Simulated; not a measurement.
The gradient vanishes at this geometry of CH5FSi2.

```xyz
9

Si    -0.1540     0.5592     0.3430
Si     1.9509     0.3474     0.0996
F      2.6479    -0.8791    -0.6731
C     -1.5064    -0.5950    -0.2724
H     -0.5525     1.7681     1.0883
H      2.9871     1.2677     0.5931
H     -1.4060    -1.5914     0.1582
H     -2.4772    -0.1924     0.0219
H     -1.4898    -0.6843    -1.3587
```
Charge 0, spin multiplicity 1.

Q: Is this stationary point a minimum or a saddle point for B3LYP (VWN5)/def2-TZVP, restricted? Give the evidence from the Hessian.

A: Saddle of order 2, 229i, 113i cm⁻¹. Harmonic wavenumbers (cm⁻¹): 229i, 113i, 104, 277, 284, 414 (the lowest ones). The lowest imaginary mode moves mainly H5, H6. Stepping along it and relaxing lowers the energy by 3.41 kcal/mol: the bonds are kept (that point against this one: Si–Si 2.20 against 2.13 Å; C–Si–Si–F torsions 42° against 0°), and the point group is then C1 (minimum). Another start of this set ends 8.90 kcal/mol lower than the final point (F[SiH2]C=[SiH2]; C1).
